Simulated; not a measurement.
Ideal-gas functions of ClH$_{2}$O$_{2}$SV, SMILES `[OH][V]([OH])(=[S])[Cl]` at 600 K and 1 bar, from a frequency run at PBE0-D4/def2-TZVP.

Molar mass 152.48 g/mol, point group Cs (symmetry number 1), electronic degeneracy 1, moments of inertia 189.671, 269.106, 310.867 u Å². Harmonic wavenumbers (cm⁻¹, unscaled): 166, 171, 218, 225, 252, 343, 358, 468, 600, 605, 675, 784, 827, 3881, 3885.

Use S(trans) = R[1.5 ln M + 2.5 ln T − 1.1517]; rotational temperatures θ = 24.2544 K / I; S(rot) = R[ln(√π/σ · √(T³/θAθBθC)) + 1.5]; for each mode x = 1.438777 ν̃/T, S = R[x/(eˣ − 1) − ln(1 − e⁻ˣ)] and H = RT x/(eˣ − 1); 1 cm⁻¹ = 0.0119627 kJ/mol; R = 8.31446 J/(mol·K).

Q: By hand: the entropy, in J/(mol·K).

A: Translation 186.1. Rotation: θ = 0.1279, 0.0901, 0.078 K, giving 126.2. Vibration, mode by mode: 16.03, 15.78, 13.80, 13.54, 12.63, 10.17, 9.83, 7.78, 5.97, 5.91, 5.16, 4.19, 3.86, 0.01, 0.01, in all 124.7. Electronic 0.0. Sum 437.0 J/(mol·K).

Q: By hand: H − E and G − E in kJ/mol, counted from the electronic energy.

A: Zero-point energy ½ × 13458 × 0.0119627 = 80.5; thermal vibration 38.1; translation, rotation and pV give 4 RT = 20.0. H − E = 138.6 kJ/mol, and G − E = 138.6 − 600 × 437.0/1000 = -123.6 kJ/mol.

Vibration gives 29 % of the entropy. The sum counts one conformer and one mirror image; others add a mixing term.

Wall times of runs on this molecule (7 atoms): PBE0-D4/def2-TZVP relaxation, 24 s; PBE0-D4/def2-TZVP vibrational analysis, 88 s. They ran on 4 threads (processor not recorded). The program was a development build.
